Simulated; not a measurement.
C₆H₅CuF₃N⁺, that is Cu(py)(CF3) with one electron fewer, relaxed as a doublet with UKS PBE-D4/def2-SVP, starting from the PBE-D4/def2-SVP geometry of the neutral singlet. Force threshold 0.03 eV/Å.

The relaxation made no stability test and no search for a lower SCF solution. No other spin state of charge 1 was run.

Start:

```xyz
16

Cu    0.924   -0.428    1.529
N    -0.040    0.022   -0.069
C    -0.670    1.217   -0.186
C    -1.383    1.580   -1.333
C    -1.451    0.678   -2.405
C    -0.800   -0.559   -2.285
C    -0.107   -0.849   -1.105
H    -0.591    1.896    0.677
H    -1.876    2.561   -1.378
H    -2.005    0.934   -3.321
H    -0.824   -1.300   -3.097
H     0.418   -1.807   -0.971
C     1.893   -0.886    3.139
F     3.211   -0.485    3.131
F     1.938   -2.241    3.391
F     1.362   -0.332    4.284
```

Task: Estimate the energy that the relaxation releases and the steps that it takes.

Result: 0.33 eV, in 5 steps; 15 s on 2 threads of AMD EPYC 7R13 on a shared host and a share (18 GiB) of an NVIDIA H100 80GB HBM3. No frequencies were taken in this run, so the end may be a saddle point.

Task: Does the start keep its bonding?

Result: By distances, no bond broke or formed. The bond that changes most is C13–F14, from 1.38 to 1.33 Å (atoms count from 1).

Task: Predict the relaxed structure.

Result: 
Cartesian coordinates in Å:
```
Cu 0.9394 -0.4373 1.5572
N -0.0357 0.0186 -0.0602
C -0.6645 1.2183 -0.1709
C -1.3747 1.5782 -1.3179
C -1.4398 0.6735 -2.3885
C -0.7907 -0.5651 -2.2730
C -0.0993 -0.8588 -1.0961
H -0.5918 1.9039 0.6877
H -1.8683 2.5593 -1.3650
H -1.9938 0.9305 -3.3039
H -0.8160 -1.3042 -3.0864
H 0.4230 -1.8203 -0.9718
C 1.9258 -0.9011 3.1926
F 3.1771 -0.4609 3.0584
F 1.8946 -2.2287 3.3199
F 1.3145 -0.3061 4.2181
```
Bond lengths: 4 × C–C 1.40 Å; 3 × C–F 1.33 Å; 2 × C–N 1.36 Å; 1 × Cu–N 1.94 Å; 1 × C–Cu 1.97 Å; 5 × C–H 1.10 Å.
